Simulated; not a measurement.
Species: Cf7+. Configuration: [Rn] 5f5.

Calculated with a radial shooting solver on a logarithmic mesh with Libxc functionals: scalar-relativistic Kohn-Sham, LDA (Slater exchange, VWN5 correlation), spin-polarised, spherical densities, finite nucleus; open shells are filled with parallel spins first (spin-orbit coupling, left out, can overturn this in heavy ions); Fermi nuclear charge, rms radius 5.84 fm (estimated from 0.836 A^(1/3) + 0.57 fm).

Energy parts (eV):
total: -894866.10
kinetic: 1081415.71
electron-nucleus: -2282691.84
Hartree: 320286.27
exchange-correlation: -13876.24

Orbitals (lengths in bohr, moments of r in powers of bohr; <r^-3> diverges for s and p1/2; r(90%) holds 90 % of the orbital's charge):
1s up: occ. 1; eigenvalue (eV) -135497.0; <r> 0.01241; <1/r> 137.9; r(90%) 0.0231
1s down: occ. 1; eigenvalue (eV) -135497.0; <r> 0.01241; <1/r> 137.9; r(90%) 0.0231
2s up: occ. 1; eigenvalue (eV) -26060.36; <r> 0.05202; <1/r> 32.56; r(90%) 0.0815
2s down: occ. 1; eigenvalue (eV) -26060.31; <r> 0.05202; <1/r> 32.56; r(90%) 0.0815
2p up: occ. 3; eigenvalue (eV) -21173.58; <r^-3> 62400; <r> 0.04937; <1/r> 26.20; r(90%) 0.0809
2p down: occ. 3; eigenvalue (eV) -21173.53; <r^-3> 62400; <r> 0.04937; <1/r> 26.20; r(90%) 0.0809
3s up: occ. 1; eigenvalue (eV) -6794.585; <r> 0.1344; <1/r> 11.93; r(90%) 0.198
3s down: occ. 1; eigenvalue (eV) -6793.764; <r> 0.1344; <1/r> 11.93; r(90%) 0.198
3p up: occ. 3; eigenvalue (eV) -5457.683; <r^-3> 15510; <r> 0.1401; <1/r> 10.16; r(90%) 0.210
3p down: occ. 3; eigenvalue (eV) -5456.825; <r^-3> 15520; <r> 0.1401; <1/r> 10.16; r(90%) 0.210
3d up: occ. 5; eigenvalue (eV) -4404.866; <r^-3> 1622; <r> 0.1279; <1/r> 9.353; r(90%) 0.198
3d down: occ. 5; eigenvalue (eV) -4404.166; <r^-3> 1622; <r> 0.1279; <1/r> 9.354; r(90%) 0.198
4s up: occ. 1; eigenvalue (eV) -1873.685; <r> 0.2891; <1/r> 5.229; r(90%) 0.413
4s down: occ. 1; eigenvalue (eV) -1873.084; <r> 0.2891; <1/r> 5.229; r(90%) 0.413
4p up: occ. 3; eigenvalue (eV) -1437.756; <r^-3> 4223; <r> 0.3141; <1/r> 4.519; r(90%) 0.453
4p down: occ. 3; eigenvalue (eV) -1437.194; <r^-3> 4223; <r> 0.3141; <1/r> 4.519; r(90%) 0.453
4d up: occ. 5; eigenvalue (eV) -1037.305; <r^-3> 407.5; <r> 0.3248; <1/r> 4.080; r(90%) 0.479
4d down: occ. 5; eigenvalue (eV) -1036.683; <r^-3> 407.5; <r> 0.3247; <1/r> 4.080; r(90%) 0.479
4f up: occ. 7; eigenvalue (eV) -627.2274; <r^-3> 93.54; <r> 0.3154; <1/r> 3.744; r(90%) 0.485
4f down: occ. 7; eigenvalue (eV) -626.3647; <r^-3> 93.55; <r> 0.3153; <1/r> 3.744; r(90%) 0.485
5s up: occ. 1; eigenvalue (eV) -512.2450; <r> 0.5878; <1/r> 2.418; r(90%) 0.828
5s down: occ. 1; eigenvalue (eV) -509.6478; <r> 0.5867; <1/r> 2.424; r(90%) 0.826
5p up: occ. 3; eigenvalue (eV) -372.1873; <r^-3> 1090; <r> 0.6630; <1/r> 2.069; r(90%) 0.940
5p down: occ. 3; eigenvalue (eV) -369.0271; <r^-3> 1097; <r> 0.6618; <1/r> 2.075; r(90%) 0.938
5d up: occ. 5; eigenvalue (eV) -234.8574; <r^-3> 89.72; <r> 0.7597; <1/r> 1.752; r(90%) 1.10
5d down: occ. 5; eigenvalue (eV) -231.3231; <r^-3> 90.25; <r> 0.7588; <1/r> 1.756; r(90%) 1.10
5f up: occ. 5; eigenvalue (eV) -106.0378; <r^-3> 13.01; <r> 0.9825; <1/r> 1.315; r(90%) 1.49
5f down: occ. 0; eigenvalue (eV) -102.5862; <r^-3> 12.90; <r> 0.9900; <1/r> 1.309; r(90%) 1.51
6s up: occ. 1; eigenvalue (eV) -153.0168; <r> 1.212; <1/r> 1.105; r(90%) 1.70
6s down: occ. 1; eigenvalue (eV) -150.1729; <r> 1.220; <1/r> 1.095; r(90%) 1.71
6p up: occ. 3; eigenvalue (eV) -113.8070; <r^-3> 235.2; <r> 1.427; <1/r> 0.9166; r(90%) 2.01
6p down: occ. 3; eigenvalue (eV) -111.7233; <r^-3> 227.6; <r> 1.441; <1/r> 0.9054; r(90%) 2.03

The highest occupied level is 5f up at -106.04 eV. For comparison, the ionisation energy in NIST's Atomic Spectra Database is 113 eV (theoretical). In exact Kohn-Sham theory the highest level is minus the ionisation energy, but local and semilocal functionals leave it too shallow, through self-interaction and a potential that decays too fast; potentials with the right tail come closer. Spin moment in Bohr magnetons: 5. The spin density at the nucleus is -20.13 e/bohr^3 (1s 0.03, 2s -5.18, 3s -21.66, 4s 15.19, 5s -77.14, 6s 68.62). Summed over all electrons, <r^2> = 36.94 bohr^2, which gives a Langevin (diamagnetic) susceptibility term of -29.3 x 10^-6 cm^3/mol.

The run behind this took 0.32 s (wall time) on one thread (processor not recorded).
